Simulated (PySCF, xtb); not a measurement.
C3H9NSi, SMILES C[SiH2]/C=N/C.

GFN2-xTB (xtb 6.7.1) at its own geometry gives an orbital gap of 3.12 eV and a dipole moment of 0.62 D.

Geometry optimised at r2SCAN-D4/def2-SVP. The structure was generated by enumeration; whether it is a known compound was not checked. One conformer was computed; it need not be the lowest.

Task: What does r2SCAN/def2-TZVP (PySCF) give? (The exact figures need the calculation; the answer reports its results.)

Result: gap 4.37 eV (levels -5.96 and -1.60 eV), dipole 0.77 D.
